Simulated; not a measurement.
Stepwise reaction of `C=C[SiH2]O` with water, as a gas-phase model of exchange steps in deposition or etching. ΔE in kJ/mol; ΔG adds harmonic PBE0-D4 terms to CCSD(T)/CBS, at 1 bar.

Calculated with an electronic-structure code (gas phase, PBE0-D4/def2-TZVP geometries, no zero-point term in ΔE). CCSD(T)/CBS is the MP2 limit (def2-TZVPP, def2-QZVPP) plus CCSD(T) − MP2 in def2-TZVPP, frozen cores. This one scheme is used for every species. DFT in def2-TZVPP. B3LYP here is the variant with VWN-RPA as its local correlation; programs differ in this. One conformer a species, not always the lowest.

```
step                                      reaction  PBE-D4  B3LYP-D4  ωB97M-V  CCSD(T)/CBS  ΔG(400 K)
   1      `C=C[SiH2]O` + H₂O → `C=C[SiH](O)O` + H₂   -92.5     -98.7   -100.0        -96.7      -94.0
   2  `C=C[SiH](O)O` + H₂O → `C=C[Si](O)(O)O` + H₂   -93.0    -100.0   -100.8        -97.1      -97.2
```

Task: By hand: ΔE of the 2 steps together at CCSD(T)/CBS.

Result: (-96.7) + (-97.1) = -193.8 kJ/mol, or -96.9 kJ/mol a step.

In ΔE the steps differ by no more than 0.4 kJ/mol. All are downhill at CCSD(T)/CBS. ΔG lies between -97.2 and -94.0 kJ/mol a step. PBE-D4 differs from CCSD(T)/CBS by 4.1 to 4.2 kJ/mol a step. Isolated molecules leave out the surface, adducts and barriers. Largest T1 diagnostic: 0.012.

Wall-clock times of runs on species here (2 to 12 atoms): CCSD(T)/def2-QZVPP single point (2 runs), 0.15 to 1.4 s each on 2 threads; CCSD(T)/def2-TZVPP single point (5 runs), 0.1 s to 6.3 min each on 2 to 4 threads. They ran on Arm Neoverse V1 or Arm Neoverse V2 (where recorded). Some hosts were shared, and the program was a development build.
